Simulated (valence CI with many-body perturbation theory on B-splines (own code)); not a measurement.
Hs⁹³⁺: calculated level list

Method: valence CI with perturbative core correlation (CI+MBPT): five valence electrons over a frozen Dirac-Fock core [Ne], radial functions for each j: 11 s, 11 p, 10 d, 8 f, 5 g, 2 h, with the one-electron correlation potential Σ1, the two-electron term Σ2, the three-electron term Σ3, Breit, model QED; selected CI, second order for the rest, scaled by the run's own slope (own B-spline code, finite nucleus).

No measured spectrum was set against this ion. As an estimate, large intervals hold to a few tenths of a per cent, small ones and those within an open d or f shell to about a per cent. Among the levels kept, up to 3800 cm⁻¹ of a level comes from second order outside the variational space, and about a tenth of that is noise between levels of different J, which matters for small intervals.

Levels 46 to 90 of 180, with energies above the lowest level, (3s^2 3p1/2^2 3p3/2) J=3/2. "Leading %" is the weight of the configuration and term that name the level; weights of strongly mixed levels are sums over their largest components and can fall short. In the jj column 3d3/2^4 stands for four electrons in 3d with j = 3/2. Lifetimes count E1, E2, E3, M1 and M2 decay at the calculated energies, and are blank where another channel may lead or the interval is too uncertain; long ones can be off by a factor of two.

| No. | Configuration | Term | J | E (Ry) | Leading % | Lifetime | Second component | g | Leading jj |
| --- | --- | --- | --- | --- | --- | --- | --- | --- | --- |
| 46 | 3s3p³3d | ²P° | 3/2 | 268.05 | 25 | 56.4 fs | 10 % 3s3p³3d ⁴P° | 1.340 | 3s 3p1/2^2 3p3/2 3d5/2 (76 %) |
| 47 | 3s²3p3d² | ²F° | 5/2 | 268.21 | 11 | 92.2 fs | 11 % 3s²3p3d² ²D° | 1.055 | 3s^2 3p1/2 3d3/2 3d5/2 (53 %) |
| 48 | 3s²3p3d² | ⁴D° | 3/2 | 268.34 | 43 | 174 fs | 17 % 3s²3p3d² ²D° | 1.114 | 3s^2 3p1/2 3d3/2 3d5/2 (95 %) |
| 49 | 3s²3p3d² | ²H° | 9/2 | 268.61 | 56 | 385 fs | 31 % 3s²3p3d² ²G° | 0.982 | 3s^2 3p1/2 3d3/2 3d5/2 (99 %) |
| 50 | 3s²3p3d² | ⁴P° | 1/2 | 268.90 | 38 | 319 fs | 23 % 3s²3p3d² ⁴D° | 1.533 | 3s^2 3p1/2 3d3/2 3d5/2 (77 %) |
| 51 | 3s²3p3d² | ⁴D° | 5/2 | 274.06 | 13 | 4.61 fs | 12 % 3s²3p3d² ⁴F° | 1.128 | 3s^2 3p1/2 3d3/2 3d5/2 (66 %) |
| 52 | 3s²3p3d² | ²F° | 7/2 | 274.13 | 40 | 5.30 fs | 23 % 3s²3p3d² ²G° | 1.093 | 3s^2 3p1/2 3d3/2 3d5/2 (80 %) |
| 53 | 3s²3p3d² | ²P° | 3/2 | 275.08 | 22 | 4.64 fs | 16 % 3s²3p3d² ⁴D° | 1.289 | 3s^2 3p1/2 3d3/2 3d5/2 (74 %) |
| 54 | 3s3p²3d² | ⁴F | 7/2 | 291.73 | 30 | 400 fs | 12 % 3s3p²3d² ⁶F | 1.181 | 3s 3p1/2^2 3d3/2 3d5/2 (100 %) |
| 55 | 3s3p²3d² | ⁴F | 5/2 | 292.11 | 24 | 385 fs | 14 % 3s3p²3d² ⁶G | 1.147 | 3s 3p1/2^2 3d3/2 3d5/2 (100 %) |
| 56 | 3s3p²3d² | ⁴P | 3/2 | 293.03 | 30 | 368 fs | 21 % 3s3p²3d² ⁶D | 1.521 | 3s 3p1/2^2 3d3/2 3d5/2 (100 %) |
| 57 | 3s3p²3d² | ²G | 9/2 | 293.70 | 32 | 370 fs | 14 % 3s3p²3d² ⁴F | 1.135 | 3s 3p1/2^2 3d3/2 3d5/2 (100 %) |
| 58 | 3s3p²3d² | ²F | 5/2 | 294.19 | 26 | 363 fs | 12 % 3s3p²3d² ⁴G | 1.083 | 3s 3p1/2^2 3d3/2 3d5/2 (100 %) |
| 59 | 3s3p²3d² | ²G | 7/2 | 294.81 | 35 | 362 fs | 21 % 3s3p²3d² ⁴H | 0.922 | 3s 3p1/2^2 3d3/2 3d5/2 (100 %) |
| 60 | 3s3p²3d² | ²P | 3/2 | 295.25 | 23 | 353 fs | 8 % 3s3p²3d² ⁴D | 1.093 | 3s 3p1/2^2 3d3/2 3d5/2 (99 %) |
| 61 | 3s3p²3d² | ²P | 1/2 | 295.98 | 34 | 337 fs | 20 % 3s3p²3d² ⁴D | 1.281 | 3s 3p1/2^2 3d3/2 3d5/2 (99 %) |
| 62 | 3s²3p3d² | ⁴D° | 7/2 | 303.18 | 41 | 179 fs | 27 % 3s²3p3d² ²F° | 1.226 | 3s^2 3p1/2 3d5/2^2 (99 %) |
| 63 | 3s²3p3d² | ²G° | 9/2 | 303.69 | 38 | 207 fs | 25 % 3s²3p3d² ⁴G° | 1.106 | 3s^2 3p1/2 3d5/2^2 (100 %) |
| 64 | 3s²3p3d² | ²P° | 3/2 | 304.55 | 30 | 170 fs | 24 % 3s²3p3d² ²D° | 1.289 | 3s^2 3p1/2 3d5/2^2 (99 %) |
| 65 | 3s²3p3d² | ²F° | 5/2 | 304.84 | 39 | 182 fs | 29 % 3s²3p3d² ²D° | 1.065 | 3s^2 3p1/2 3d5/2^2 (100 %) |
| 66 | 3s²3p3d² | ²P° | 1/2 | 307.84 | 70 | 160 fs | 21 % 3s²3p3d² ⁴D° | 0.619 | 3s^2 3p1/2 3d5/2^2 (99 %) |
| 67 | 3s3p²3d² | ⁴F | 9/2 | 327.25 | 36 | 209 fs | 13 % 3s3p²3d² ⁶D | 1.254 | 3s 3p1/2^2 3d5/2^2 (100 %) |
| 68 | 3s3p²3d² | ⁴P | 5/2 | 329.10 | 23 | 188 fs | 16 % 3s3p²3d² ²D | 1.328 | 3s 3p1/2^2 3d5/2^2 (100 %) |
| 69 | 3s3p²3d² | ²F | 7/2 | 329.94 | 27 | 200 fs | 10 % 3s3p²3d² ²G | 1.078 | 3s 3p1/2^2 3d5/2^2 (100 %) |
| 70 | 3s3p²3d² | ²D | 3/2 | 330.65 | 28 | 181 fs | 15 % 3s3p²3d² ⁴F | 1.032 | 3s 3p1/2^2 3d5/2^2 (99 %) |
| 71 | 3s3p²3d² | ⁴P | 1/2 | 332.81 | 42 | 164 fs | 20 % 3s3p²3d² ²S | 1.948 | 3s 3p1/2^2 3d5/2^2 (99 %) |
| 72 | 3s²3p³ | ²P° | 3/2 | 356.85 | 50 | 1.97 ps | 28 % 3s²3p³ ²D° | 1.299 | 3s^2 3p3/2^3 (99 %) |
| 73 | 3s3p⁴ | ⁴P | 3/2 | 377.86 | 64 | 29.1 fs | 16 % 3s3p⁴ ²D | 1.444 | 3s 3p1/2 3p3/2^3 (80 %) |
| 74 | 3s3p⁴ | ²D | 5/2 | 380.41 | 57 | 26.3 fs | 27 % 3s3p⁴ ⁴P | 1.271 | 3s 3p1/2 3p3/2^3 (84 %) |
| 75 | 3s3p⁴ | ²P | 1/2 | 382.21 | 36 | 20.6 fs | 22 % 3s²3p²3d ⁴P | 1.505 | 3s 3p1/2 3p3/2^3 (55 %) |
| 76 | 3s3p⁴ | ²P | 3/2 | 382.67 | 30 | 10.5 fs | 21 % 3s3p⁴ ⁴P | 1.194 | 3s 3p1/2 3p3/2^3 (69 %) |
| 77 | 3s²3p²3d | ²F | 7/2 | 385.48 | 40 | 13.5 fs | 29 % 3s²3p²3d ²G | 1.074 | 3s^2 3p3/2^2 3d3/2 (99 %) |
| 78 | 3s²3p²3d | ⁴D | 5/2 | 386.25 | 23 | 7.64 fs | 22 % 3s²3p²3d ²F | 1.137 | 3s^2 3p3/2^2 3d3/2 (84 %) |
| 79 | 3s²3p²3d | ⁴D | 3/2 | 387.32 | 25 | 6.93 fs | 14 % 3s²3p²3d ⁴P | 1.087 | 3s^2 3p3/2^2 3d3/2 (78 %) |
| 80 | 3s²3p²3d | ⁴P | 1/2 | 387.94 | 30 | 3.98 fs | 30 % 3s3p⁴ ²P | 1.613 | 3s^2 3p3/2^2 3d3/2 (55 %) |
| 81 | 3s²3p²3d | ²D | 3/2 | 388.93 | 46 | 5.17 fs | 18 % 3s3p⁴ ²D | 0.837 | 3s^2 3p3/2^2 3d3/2 (70 %) |
| 82 | 3s3p³3d | ⁶D° | 3/2 | 402.14 | 30 | 56.7 fs | 21 % 3s3p³3d ⁴D° | 1.238 | 3s 3p1/2 3p3/2^2 3d3/2 (88 %) |
| 83 | 3s3p³3d | ⁶D° | 1/2 | 403.08 | 47 | 36.2 fs | 19 % 3s3p³3d ⁴D° | 2.157 | 3s 3p1/2 3p3/2^2 3d3/2 (98 %) |
| 84 | 3s3p³3d | ⁴F° | 5/2 | 403.46 | 36 | 43.2 fs | 24 % 3s3p³3d ⁶D° | 1.177 | 3s 3p1/2 3p3/2^2 3d3/2 (97 %) |
| 85 | 3s3p³3d | ⁴G° | 7/2 | 404.82 | 38 | 27.0 fs | 18 % 3s3p³3d ⁴F° | 1.141 | 3s 3p1/2 3p3/2^2 3d3/2 (99 %) |
| 86 | 3s3p³3d | ²G° | 9/2 | 406.38 | 50 | 33.1 fs | 38 % 3s3p³3d ⁴G° | 1.124 | 3s 3p1/2 3p3/2^2 3d3/2 (99 %) |
| 87 | 3p⁵ | ²P° | 3/2 | 406.81 | 21 | 18.8 fs | 20 % 3s3p³3d ⁴F° | 1.051 | 3s 3p1/2 3p3/2^2 3d3/2 (70 %) |
| 88 | 3s3p³3d | ⁴F° | 3/2 | 407.68 | 24 | 12.4 fs | 20 % 3p⁵ ²P° | 1.084 | 3s 3p1/2 3p3/2^2 3d3/2 (74 %) |
| 89 | 3s²3p²4s | ⁴P | 1/2 | 408.11 | 45 | 2.63 fs | 33 % 3s²3p²4s ²S | 1.981 | 3s^2 3p1/2^2 4s (100 %) |
| 90 | 3s3p³3d | ²F° | 7/2 | 408.41 | 29 | 13.3 fs | 15 % 3s3p³3d ⁴F° | 1.128 | 3s 3p1/2 3p3/2^2 3d3/2 (82 %) |

Timing: the calculation behind this took 2.5 min (wall time) on one thread of Arm Neoverse V1. The host was shared, so the time is rough.
